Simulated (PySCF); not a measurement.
H₃Si, charge +1, singlet, geometry from GFN2-xTB (a state made from the parent by changing its charge). Base run: PBE0/STO-3G (PySCF).

Geometry (Å):
```xyz
4

Si     0.0000     0.0000     0.0000
H     -0.6247     1.3250    -0.0018
H      1.4590    -0.1220    -0.0488
H     -0.8343    -1.2030     0.0506
```
Charge +1, spin multiplicity 1.
All else is at PySCF's defaults.
Base energy -287.50361 Eh.

The base run was repeated with changes; each row names its change, and settings that it needs were set with it.

| change | ΔE vs base (µEh) | grid points | electrons on the grid |
|---|---|---|---|
| base | 0.0 | 48608 | 16.00000 |
| grids.radi_method = delley | 0.0 | 52112 | 16.00000 |
| small_rho_cutoff = 0 | 0.0 | 48608 | 16.00000 |
| grids.atom_grid = (75, 302) | -0.2 | 58384 | 16.00000 |
| grids.prune = off | 0.0 | 80024 | 16.00000 |
| grids.level = 4 | 0.0 | 76048 | 16.00000 |
| grids.atom_grid = (50, 194) | -43.4 | 26440 | 15.99999 |
| grids.radi_method = mura_knowles | 0.0 | 46144 | 16.00000 |
| grids.level = 1 | -44.6 | 13832 | 15.99999 |
| grids.atom_grid = (150, 974) | 0.0 | 324720 | 16.00000 |
| grids.level = 2 | -0.4 | 28048 | 16.00000 |
